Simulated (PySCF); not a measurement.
The multiplicity was assumed; other spin states weren't computed.

Delta-SCF ions had no search for a lower state. Excitations are Tamm–Dancoff values on a coarser integration grid. The basis has no diffuse functions, so Rydberg states are missing or too high.

**C6H18Cr (charge 0, multiplicity 1)**

The numbers are results of TPSSh-D3(BJ)/def2-TZVP // PBE-D3(BJ)/def2-SVP run with PySCF, not measurements.

```json
{
 "HOMO": "-6.32 eV",
 "dipole_moment": "0.50 D",
 "LUMO": "-3.11 eV",
 "HOMO–LUMO gap": "3.21 eV",
 "S1 excitation (TDA)": "2.45 eV",
 "S1 oscillator strength": "0.005",
 "T1 excitation (TDA)": "1.71 eV",
 "S1–T1 gap (TDA)": "0.74 eV",
 "vertical ionisation energy (Delta-SCF)": "8.31 eV",
 "charge on the central atom (Mulliken)": "0.42 e",
 "charge on the central atom (meta-Löwdin)": "1.08 e",
 "total_energy": "-34937.67 eV",
 "cost": "roughly 2.3 core-hours"
}
```

```xyz
25

Cr     0.0033     0.0004     0.1997
C      1.7391     0.1471     1.2220
H      1.4032     0.0128     2.2723
H      2.5591    -0.5564     0.9936
H      2.0744     1.1948     1.0764
C     -0.9629     1.4180     1.2656
H     -0.7702     2.4826     1.0443
H     -2.0415     1.1856     1.1468
H     -0.6499     1.1820     2.3050
C     -0.7120    -1.5579     1.2670
H     -1.7364    -1.9203     1.0698
H      0.0244    -2.3746     1.1178
H     -0.6350    -1.1814     2.3092
C      1.4510    -0.2059    -1.3099
H      1.8042    -1.2275    -1.0545
H      1.1170    -0.1756    -2.3606
H      2.2659     0.5259    -1.1500
C     -0.5822     1.3750    -1.2786
H      0.1327     2.1888    -1.0329
H     -0.4702     1.0831    -2.3364
H     -1.6187     1.7126    -1.0864
C     -0.9346    -1.1764    -1.2676
H     -1.9898    -0.9666    -0.9911
H     -0.7660    -0.9210    -2.3273
H     -0.7047    -2.2451    -1.0943
```
Charge 0, spin multiplicity 1.
